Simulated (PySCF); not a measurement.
Ionisation and electron attachment of `C[SiH2]C#C[Si@H](Cl)C(C)C` (C6H13ClSi2)

System: `C[SiH2]C#C[Si@H](Cl)C(C)C` (C6H13ClSi2). Atom numbers as in the mapped SMILES `[CH3:1][SiH2:2][C:3]#[C:4][Si@H:5]([Cl:6])[CH:7]([CH3:8])[CH3:9]`.

Computed at PBE0-D3(BJ)/ma-def2-SVP // GFN2-xTB with PySCF (density fitting, grid level 2). The prefix ma- adds one diffuse s and one diffuse p function on all atoms but H. Zero-point and thermal terms (298.15 K, 1 bar) come from unscaled GFN2-xTB harmonic frequencies, with soft modes damped to free rotors in the entropy.

Frontier levels of the parent: HOMO -7.99 eV, LUMO -0.83 eV.

Oxidation to the radical cation:
* Vertical ionisation energy (electronic): 9.57 eV
* Adiabatic ionisation energy (with zero-point energy): 9.12 eV
* Adiabatic, electronic part: 9.22 eV
* Vertical gap at the product's structure: 8.66 eV
* ⟨S²⟩ of the product: 0.756
* Largest spin populations: C7 0.43, C3 0.15, Si5 0.08
* Largest changes of atomic charge: C7 0.19, Cl6 0.15, C3 0.14
* Potential in THF: 7.45 V absolute, 2.77 V against Fc+/Fc computed at 4.68 V (solvation -10 → -169 kJ/mol)

Reduction to the radical anion:
```
Vertical electron affinity (electronic)              : -0.44 eV
Adiabatic electron affinity (with zero-point energy) : -0.11 eV
Adiabatic, electronic part                           : -0.17 eV
Vertical gap at the product's structure              : 0.77 eV
⟨S²⟩ of the product                                  : 0.754
Largest spin populations                             : C3 0.34, C4 0.24, Si5 0.17, Si2 0.09
Largest changes of atomic charge                     : C3 -0.19, C4 -0.16, Cl6 -0.11, Si5 -0.10
Potential in THF                                     : 1.46 V absolute, -3.22 V against Fc+/Fc computed at 4.68 V (solvation -10 → -162 kJ/mol)
```

Solvents are IEF-PCM continua (electrostatics only, gas-phase structures); absolute potentials refer to an electron at rest in vacuum. Fc+/Fc in THF, 4.68 V, is PBE0-D3(BJ)/ma-def2-SVP on PBE0-D3(BJ)/def2-SVP structures with GFN2-xTB thermal terms. Benchmark calculations put it near 5.0 V in acetonitrile and DMSO, so it is about 0.3 V low, and the value against it can read up to that much too high.

Note: ma-def2-SVP is a small basis, whose errors can reach tens of kJ/mol; spin-orbit coupling is left out of the energies, which matters for open shells on the heavier atoms; the gas-phase radical anion comes out unbound at this level, so its gas-phase values hang on the basis; a negative vertical affinity means that the electron isn't bound at that structure, so the value and what is derived from it hang on the basis.

Hardware: 1 thread of Arm Neoverse V2, shared with other jobs. Command: `OMP_NUM_THREADS=1 python redox_run.py task.json out`. Structures, frequencies and single points: 12 min.
